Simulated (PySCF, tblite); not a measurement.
A complex of ZnF2 and phosphine

A gas-phase complex of ZnF2 and phosphine; neutral, singlet. The structure comes from a short search (6 tight-binding starts) and was relaxed by PBE0-D3(BJ)/def2-SVPD; another way of binding may lie lower. Frequencies by PBE0-D3(BJ)/def2-SVPD show no clear imaginary mode.

```tsv
part	name	SMILES	atoms	charge	multiplicity
1	ZnF2	[F][Zn][F]	1–3	0	1
2	phosphine	P	4–7	0	1
```

Coordinates in Å:
```
F1      1.129   -0.803   -1.100
Zn2     0.115   -0.395    0.313
F3     -1.106    0.590    1.168
P4      0.837   -2.120    2.028
H5      1.910   -1.759    2.880
H6     -0.075   -2.566    3.016
H7      1.329   -3.373    1.586
```

Contacts between parts, classed by geometry: Zn2···P4 2.538 Å (bond).

The parts are joined by the bond Zn2–P4, so these are energies of forming such bonds; deforming the relaxed parts to their shape in the adduct costs 6.4 kcal/mol, which the interaction energies leave out.

Interaction energies are complex less parts, with the parts frozen as they stand in it; counterpoise-corrected, in kcal/mol (PySCF).

Task: How strongly do the parts interact, level by level?

Result: 
```tsv
level	interaction	superposition error removed
wB97M-D3(BJ)/def2-TZVPD	-17.18	-0.37
PBE0-D3(BJ)/def2-TZVPD	-19.64	-0.37
```

Task: What holds them together? Decompose the wB97M-D3(BJ)/def2-TZVPD energy: frozen parts, their antisymmetrised product, then relaxation.

Result: electrostatic -38.8, Pauli repulsion +42.3, orbital relaxation -19.7, dispersion correction -1.4 kcal/mol, which sum to the value before the counterpoise correction; the Pauli term holds the exchange-correlation of the frozen density too. Of the attraction, 65 % is electrostatic, 33 % is orbital relaxation, 2 % is dispersion correction.

The parts were also relaxed and run alone, at the levels used for the complex: shieldings by PBE0/pcSseg-2; core levels by delta-SCF with SCAN, pcX-2 on the ionised atom and pcseg-1 elsewhere, spin-free X2C (2p3/2 is the spin-free 2p value less a third of a first-order spin-orbit splitting).

Values alone: shielding of Zn2 (ppm): 1756.2; shielding of P4 (ppm): 575.9; F1 1s core level (eV): 691.48; F3 1s core level (eV): 691.48; P4 2p3/2 core level (eV): 137.09.

Task: How do these values change when the complex forms?

Result: 
| property | alone | in the complex | change |
| --- | --- | --- | --- |
| shielding of Zn2 (ppm) | 1756.2 | 1636.1 | -120.1 |
| shielding of P4 (ppm) | 575.9 | 533.8 | -42.1 |
| F1 1s core level (eV) | 691.48 | 689.76 | -1.72 |
| F3 1s core level (eV) | 691.48 | 689.76 | -1.71 |
| P4 2p3/2 core level (eV) | 137.09 | 138.57 | +1.48 |

Task: What are the binding energy from relaxed parts (wB97M-D3(BJ)/def2-TZVPD), and ΔH and ΔG of association at 298.15 K and 1 atm?

Result: -10.77 kcal/mol, -9.48 with zero-point energy; ΔH -9.5 and ΔG -2.6 kcal/mol, from harmonic vibrations by PBE0-D3(BJ)/def2-SVPD with low modes damped.

Run times: 6 timed runs behind this (inputs of 7 atoms) took 4.1 s to 3.4 min of wall time each (median 19 s), on one thread of Intel Xeon 6975P-C. For example: PBE0/pcSseg-2 NMR shielding in PySCF, 23 s. The hosts were shared with other jobs, which can slow a run.
